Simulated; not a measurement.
The numbers below are computed, except where a source is named.
In+, 48 electrons, occupied as [Kr] 4d9.5 5s2 6s0.5 (fractional occupations, a model configuration). Level of theory: Dirac Kohn-Sham, AM05, spin-unpolarised, spherical densities, point nucleus; open shells fill j = l - 1/2 first (a radial shooting solver on a logarithmic mesh with Libxc functionals).

Normalised radial functions P(r) = r R(r) (large component), r in bohr:

r	4p1/2	4d5/2	6s1/2
0.005715	0.0262	0.0002	0.0264
0.006654	0.0331	0.0003	0.0288
0.007808	0.0423	0.0005	0.0313
0.009163	0.0541	0.0009	0.0336
0.01067	0.0681	0.0013	0.0353
0.01252	0.0865	0.0020	0.0364
0.01457	0.1080	0.0031	0.0366
0.0171	0.1355	0.0048	0.0354
0.01991	0.1667	0.0073	0.0328
0.02336	0.2050	0.0111	0.0279
0.0272	0.2461	0.0164	0.0211
0.03192	0.2932	0.0246	0.0115
0.03716	0.3390	0.0357	0.0001
0.04361	0.3845	0.0522	-0.0139
0.05076	0.4192	0.0737	-0.0280
0.05957	0.4388	0.1041	-0.0424
0.06991	0.4310	0.1441	-0.0538
0.08138	0.3888	0.1918	-0.0596
0.09551	0.2990	0.2522	-0.0576
0.1112	0.1673	0.3173	-0.0463
0.1305	-0.0156	0.3891	-0.0239
0.1519	-0.2162	0.4528	0.0056
0.1782	-0.4259	0.5034	0.0404
0.2075	-0.5855	0.5219	0.0698
0.2435	-0.6662	0.4950	0.0880
0.2835	-0.6238	0.4132	0.0856
0.3327	-0.4353	0.2619	0.0583
0.3904	-0.1130	0.0482	0.0085
0.4545	0.2706	-0.1958	-0.0494
0.5334	0.6797	-0.4660	-0.1047
0.6209	0.9950	-0.7009	-0.1346
0.7286	1.1826	-0.8881	-0.1281
0.8483	1.1989	-0.9846	-0.0824
0.9954	1.0668	-0.9929	-0.0012
1.159	0.8517	-0.9225	0.0900
1.36	0.5979	-0.7900	0.1772
1.583	0.3816	-0.6357	0.2309
1.858	0.2098	-0.4699	0.2400
2.163	0.1043	-0.3276	0.1960
2.538	0.0428	-0.2056	0.0965
2.979	0.0147	-0.1166	-0.0429
3.467	0.0044	-0.0611	-0.1895
4.069	0.0010	-0.0271	-0.3306
4.737	0.0002	-0.0109	-0.4286
5.559	0.0000	-0.0035	-0.4773
6.472	0.0000	-0.0010	-0.4553
7.595	0.0000	-0.0002	-0.3694
8.841	0.0000	0.0000	-0.2604
10.38	0.0000	0.0000	-0.1524
12.08	0.0000	0.0000	-0.0769
14.17	0.0000	0.0000	-0.0305
16.5	0.0000	0.0000	-0.0101
19.36	0.0000	0.0000	-0.0025

4p1/2: eigenvalue -95.409 eV, 2 radial nodes at r = 0.129, 0.409 bohr, <r> = 0.898 bohr, 90 % of the charge inside 1.32 bohr. 4d5/2: eigenvalue -30.606 eV, 1 radial node at r = 0.403 bohr, <r> = 1.16 bohr, 90 % of the charge inside 1.82 bohr. 6s1/2: eigenvalue -4.941 eV, 5 radial nodes at r = 0.0372, 0.148, 0.400, 0.997, 2.84 bohr, <r> = 6.16 bohr, 90 % of the charge inside 8.75 bohr.

Run time: the calculation behind this took 0.14 s (wall time) on one thread (processor not recorded).
